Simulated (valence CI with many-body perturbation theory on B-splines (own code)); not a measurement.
# Pa LXIX: calculated level list

Method: configuration interaction combined with many-body perturbation theory (CI+MBPT): five valence electrons over a frozen Dirac-Fock core [Ar], radial functions for each j: 7 s, 7 p, 8 d, 6 f, 4 g, 1 h, with the one-electron correlation potential Σ1 (screened to all orders), the two-electron term Σ2, the three-electron term Σ3, Breit, model QED; selected single and double excitations, second order for the rest, scaled by the run's own slope (own B-spline code, finite nucleus).

No measured spectrum was set against this ion. As an estimate, large intervals hold to a few tenths of a per cent, small ones and those within an open d or f shell to about a per cent. Excitations out of the core, of the other parity, are not computed and may begin above about 331 eV (a cautious bound); beyond it only levels of the ground parity were kept, without lifetimes. Only levels of the ground parity were solved; by the run's estimate the other parity begins above the list, which can be wrong where configurations are misplaced.

Levels 1 to 36 of 36, with energies above the lowest level, (3d3/2^4 3d5/2) J=5/2. "Leading %" is the weight of the configuration and term that name the level; weights of strongly mixed levels are sums over their largest components and can fall short. In the jj column 3d3/2^4 stands for four electrons in 3d with j = 3/2. Lifetimes count E1, E2, E3, M1 and M2 decay at the calculated energies, and are blank where another channel may lead or the interval is too uncertain; long ones can be off by a factor of two.

```tsv
No.	Configuration	Term	J	E (Ry)	Leading %	Lifetime	Second component	Leading jj
1	3d⁵	²D	5/2	0.000	28		22 % 3d⁵ ⁴P	3d3/2^4 3d5/2 (99 %)
2	3d⁵	⁶S	5/2	12.715	29	12.8 ns	24 % 3d⁵ ⁴P	3d3/2^3 3d5/2^2 (99 %)
3	3d⁵	⁴G	7/2	13.726	30	30.2 ns	27 % 3d⁵ ²F	3d3/2^3 3d5/2^2 (100 %)
4	3d⁵	²H	11/2	13.754	47		28 % 3d⁵ ⁴G	3d3/2^3 3d5/2^2 (100 %)
5	3d⁵	⁴D	3/2	13.985	37	14.1 ns	26 % 3d⁵ ⁴P	3d3/2^3 3d5/2^2 (100 %)
6	3d⁵	²G	9/2	14.392	37	60.4 μs	23 % 3d⁵ ⁴F	3d3/2^3 3d5/2^2 (100 %)
7	3d⁵	²D	5/2	14.833	41	1.59 μs	22 % 3d⁵ ²F	3d3/2^3 3d5/2^2 (99 %)
8	3d⁵	²F	7/2	15.213	39	465 ns	37 % 3d⁵ ²G	3d3/2^3 3d5/2^2 (100 %)
9	3d⁵	²S	1/2	15.384	37	10.4 μs	32 % 3d⁵ ⁴P	3d3/2^3 3d5/2^2 (98 %)
10	3d⁵	²D	3/2	17.140	67	278 ns	15 % 3d⁵ ⁴F	3d3/2^3 3d5/2^2 (98 %)
11	3d⁵	⁶S	5/2	26.336	40		26 % 3d⁵ ⁴G	3d3/2^2 3d5/2^3 (98 %)
12	3d⁵	⁴G	11/2	27.116	51		48 % 3d⁵ ²I	3d3/2^2 3d5/2^3 (100 %)
13	3d⁵	⁴D	7/2	27.180	52		43 % 3d⁵ ⁴G	3d3/2^2 3d5/2^3 (100 %)
14	3d⁵	⁴G	9/2	27.342	66		34 % 3d⁵ ²G	3d3/2^2 3d5/2^3 (100 %)
15	3d⁵	²I	13/2	27.519	100			3d3/2^2 3d5/2^3 (100 %)
16	3d⁵	⁴D	1/2	27.978	80		19 % 3d⁵ ²S	3d3/2^2 3d5/2^3 (100 %)
17	3d⁵	⁴P	3/2	28.069	54		36 % 3d⁵ ⁴F	3d3/2^2 3d5/2^3 (99 %)
18	3d⁵	²F	5/2	28.108	42		34 % 3d⁵ ⁴D	3d3/2^2 3d5/2^3 (99 %)
19	3d⁵	²H	9/2	28.573	54		46 % 3d⁵ ⁴F	3d3/2^2 3d5/2^3 (100 %)
20	3d⁵	²G	7/2	28.794	61		36 % 3d⁵ ²F	3d3/2^2 3d5/2^3 (100 %)
21	3d⁵	²D	3/2	29.031	81		18 % 3d⁵ ⁴D	3d3/2^2 3d5/2^3 (98 %)
22	3d⁵	⁴F	5/2	29.103	66		26 % 3d⁵ ²D	3d3/2^2 3d5/2^3 (100 %)
23	3d⁵	²G	7/2	29.677	49		31 % 3d⁵ ²F	3d3/2^2 3d5/2^3 (99 %)
24	3d⁵	⁴P	1/2	29.732	51		45 % 3d⁵ ²P	3d3/2^2 3d5/2^3 (97 %)
25	3d⁵	²G	9/2	30.534	82		10 % 3d⁵ ⁴F	3d3/2^2 3d5/2^3 (100 %)
26	3d⁵	²P	3/2	32.066	74		23 % 3d⁵ ²D	3d3/2^2 3d5/2^3 (99 %)
27	3d⁵	²D	5/2	32.526	83		9 % 3d⁵ ²F	3d3/2^2 3d5/2^3 (99 %)
28	3d⁵	⁴P	5/2	41.010	32		25 % 3d⁵ ²F	3d3/2 3d5/2^4 (99 %)
29	3d⁵	²F	7/2	41.893	28		24 % 3d⁵ ⁴F	3d3/2 3d5/2^4 (100 %)
30	3d⁵	²H	11/2	41.932	52		27 % 3d⁵ ²I	3d3/2 3d5/2^4 (100 %)
31	3d⁵	⁴D	3/2	42.217	33		26 % 3d⁵ ²D	3d3/2 3d5/2^4 (100 %)
32	3d⁵	²G	9/2	42.650	47		21 % 3d⁵ ⁴F	3d3/2 3d5/2^4 (100 %)
33	3d⁵	²D	5/2	43.131	54		23 % 3d⁵ ²F	3d3/2 3d5/2^4 (99 %)
34	3d⁵	²G	7/2	43.471	46		37 % 3d⁵ ²F	3d3/2 3d5/2^4 (100 %)
35	3d⁵	²S	1/2	44.059	40		37 % 3d⁵ ²P	3d3/2 3d5/2^4 (98 %)
36	3d⁵	²D	3/2	45.711	73		15 % 3d⁵ ²P	3d3/2 3d5/2^4 (99 %)
```

The ionisation energy to 3d⁴ ³P0 of the next ion comes out as 8035.2 eV (NIST: 8040 ± 50 eV (theoretical)). All 36 levels together are meant to be complete up to 24.340 Ry.

Time and hardware: the run behind this took 1.7 min on one thread of Arm Neoverse N1. The host was shared, so the time is rough.
